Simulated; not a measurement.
The radon ion Rn23+, 63 electrons, occupied as [Kr] 4d10 4f14 5s2 5p1 (the NIST ground configuration).

Method: non-relativistic Kohn-Sham, exchange-only LDA, spin-polarised, spherical densities, point nucleus; open shells are filled with parallel spins first (spin-orbit coupling, left out, can overturn this in heavy ions); relativity is left out, which matters for an element this heavy; computed with a radial shooting solver on a logarithmic mesh with Libxc functionals.

Energy parts (eV):
total: -589045.54
kinetic: 589045.54
electron-nucleus: -1364255.36
Hartree: 195762.93
exchange: -9598.64

Orbitals (lengths in bohr, moments of r in powers of bohr; r(max) is where P^2 peaks):
| orbital | occ. | eigenvalue (eV) | r(max) |
|---|---|---|---|
| 1s up | 1 | -87779.98 | 0.01168 |
| 1s down | 1 | -87779.72 | 0.01168 |
| 2s up | 1 | -15439.52 | 0.06334 |
| 2s down | 1 | -15439.36 | 0.06334 |
| 2p up | 3 | -14923.18 | 0.04904 |
| 2p down | 3 | -14922.96 | 0.04904 |
| 3s up | 1 | -4181.919 | 0.1720 |
| 3s down | 1 | -4181.745 | 0.1720 |
| 3p up | 3 | -3932.590 | 0.1613 |
| 3p down | 3 | -3932.392 | 0.1613 |
| 3d up | 5 | -3466.121 | 0.1260 |
| 3d down | 5 | -3465.932 | 0.1260 |
| 4s up | 1 | -1387.221 | 0.3776 |
| 4s down | 1 | -1386.837 | 0.3776 |
| 4p up | 3 | -1274.974 | 0.3749 |
| 4p down | 3 | -1274.564 | 0.3749 |
| 4d up | 5 | -1066.461 | 0.3632 |
| 4d down | 5 | -1066.018 | 0.3632 |
| 4f up | 7 | -780.3311 | 0.3122 |
| 4f down | 7 | -779.8516 | 0.3121 |
| 5s up | 1 | -642.9403 | 0.7591 |
| 5s down | 1 | -640.2160 | 0.7581 |
| 5p up | 1 | -596.7818 | 0.7780 |
| 5p down | 0 | -594.0132 | 0.7769 |

The highest occupied level is 5p up at -596.78 eV. Summed over all electrons, <r^2> = 8.298 bohr^2, which gives a Langevin (diamagnetic) susceptibility term of -6.57 x 10^-6 cm^3/mol.

Run on one thread of a shared host, so times are rough (Arm Neoverse N1): 0.25 s of CPU time, 0.25 s wall, 15 iterations on 2476 mesh points.
